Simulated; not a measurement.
Tm+, 68 electrons, occupied as [Kr] 4d10 4f13 5s2 5p4 6s1 6p2 (not the ground configuration).

Method: non-relativistic Kohn-Sham, SCAN, spin-unpolarised, spherical densities, point nucleus; meta-GGA in the generalised Kohn-Sham scheme; relativity is left out, which matters for an element this heavy; computed with a radial shooting solver on a logarithmic mesh with Libxc functionals.

Energy parts (hartree):
part                       energy
total                 -12942.4508
kinetic                12938.8594
electron-nucleus      -30756.3108
Hartree                 5148.0572
exchange-correlation    -273.0565

Orbitals (lengths in bohr, moments of r in powers of bohr; <r^-3> diverges for s and p1/2):
| orbital | occ. | eigenvalue (hartree) | <r^4> | <r^2> | <r^-3> | <r> |
|---|---|---|---|---|---|---|
| 1s | 2 | -2027.520 | 1.051e-06 | 0.0006452 | - | 0.02197 |
| 2s | 2 | -329.2019 | 0.0001739 | 0.01016 | - | 0.09309 |
| 2p | 6 | -314.3152 | 0.0001102 | 0.007541 | 11370 | 0.07888 |
| 3s | 2 | -74.28937 | 0.006227 | 0.06453 | - | 0.2379 |
| 3p | 6 | -67.47338 | 0.005640 | 0.06012 | 2380 | 0.2280 |
| 3d | 10 | -54.83196 | 0.003960 | 0.04744 | 412.9 | 0.2013 |
| 4s | 2 | -14.94887 | 0.1523 | 0.3237 | - | 0.5357 |
| 4p | 6 | -12.17422 | 0.1731 | 0.3401 | 524.1 | 0.5469 |
| 4d | 10 | -7.20591 | 0.2401 | 0.3835 | 77.37 | 0.5749 |
| 5s | 2 | -2.38109 | 5.327 | 1.902 | - | 1.302 |
| 5p | 4 | -1.62382 | 8.676 | 2.380 | 70.24 | 1.451 |
| 4f | 13 | -1.01406 | 1.333 | 0.7080 | 12.38 | 0.7387 |
| 6s | 1 | -0.46555 | 229.3 | 12.58 | - | 3.355 |
| 6p | 2 | -0.31152 | 436.6 | 17.30 | 8.650 | 3.934 |

The highest occupied level is 6p at -8.477 eV. The density falls to 0.001 e/bohr^3 at r = 5.31 bohr.

Empty levels of this run are not shown, since the potential may be unsettled where no density lies.

Run time: the run behind this took 0.22 s of wall time on one thread (processor not recorded).
